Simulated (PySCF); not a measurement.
Isomers of C3H12GeSi. The calculation used PBE0-D3(BJ)/def2-SVP geometry optimisation, gas phase (PySCF 2.14.0). One conformer each; no zero-point energy, no entropy. No frequencies were run at this level. Point groups hold within 0.08 Å.

Question: Rank from lowest to highest electronic energy at this level (kcal/mol).
A. `[CH3][Ge]([CH3])([CH3])[SiH3]` (Ge(SiH3)Me3)
B. `[CH3:1][CH2:2][Ge@H:3]([CH3:4])[SiH3:5]` with C1–C2–Ge3–C4 63°
C. Si(GeH3)Me3 (`C[Si](C)(C)[GeH3]`)
D. `[CH3:1][GeH2:2][C@H:3]([CH3:4])[SiH3:5]` with C1–Ge2–C3–C4 62°
E. `[CH3:1][CH2:2][CH2:3][SiH2:4][GeH3:5]` with C1–C2–C3–Si4 179°, C2–C3–Si4–Ge5 60°
F. `[CH3:1][CH2:2][CH2:3][GeH2:4][SiH3:5]` with C1–C2–C3–Ge4 -179°, C2–C3–Ge4–Si5 54°
G. `[CH3:1][CH2:2][GeH2:3][CH2:4][SiH3:5]` with C1–C2–Ge3–C4 -56°, C2–Ge3–C4–Si5 -58°
H. `[CH3:1][CH:2]([CH3:3])[SiH2:4][GeH3:5]` with C1–C2–Si4–Ge5 -63°

Answer: C (0.0), A (9.7), B (17.0), E (19.0), H (19.5), G (21.5), F (21.9), D (22.5).

Neighbours under 2.5 kcal/mol apart (C[CH2][Ge@H]([CH3])[SiH3] and CCC[SiH2][GeH3]; CCC[SiH2][GeH3] and CC(C)[SiH2][GeH3]; CC(C)[SiH2][GeH3] and C[CH2][GeH2][CH2][SiH3]; C[CH2][GeH2][CH2][SiH3] and CC[CH2][GeH2][SiH3]; others) can change places with a better method, another conformer or zero-point energy.

```tsv
SMILES	E (Eh)	E rel (kcal/mol)	dipole (D)	point group	A, B, C (MHz)
C[Si](C)(C)[GeH3]	-2487.10601	0.0	1.46	near C3v	3009, 1291, 1290
[CH3][Ge]([CH3])([CH3])[SiH3]	-2487.09059	9.7	1.17	–	2839, 1760, 1758
C[CH2][Ge@H]([CH3])[SiH3]	-2487.07893	17.0	1.10	C1	2616, 1881, 1409
CCC[SiH2][GeH3]	-2487.07580	19.0	1.10	C1	4287, 924.1, 800.8
CC(C)[SiH2][GeH3]	-2487.07501	19.5	1.10	Cs	3750, 1131, 1099
C[CH2][GeH2][CH2][SiH3]	-2487.07180	21.5	0.74	C1	2990, 1515, 1159
CC[CH2][GeH2][SiH3]	-2487.07104	21.9	0.96	C1	3485, 1223, 961.9
[CH3][GeH2][C@H](C)[SiH3]	-2487.07014	22.5	0.76	C1	3329, 1465, 1337
```

Run times: 8 timed runs behind this (PBE0-D3(BJ)/def2-SVP geometry optimisation; inputs of 17 atoms) took 37 s to 2.7 min of wall time each (median 45 s), on one thread of AMD EPYC 9R45 or Intel Xeon at 2.5 GHz (where recorded). Some hosts were shared, so the times are rough.
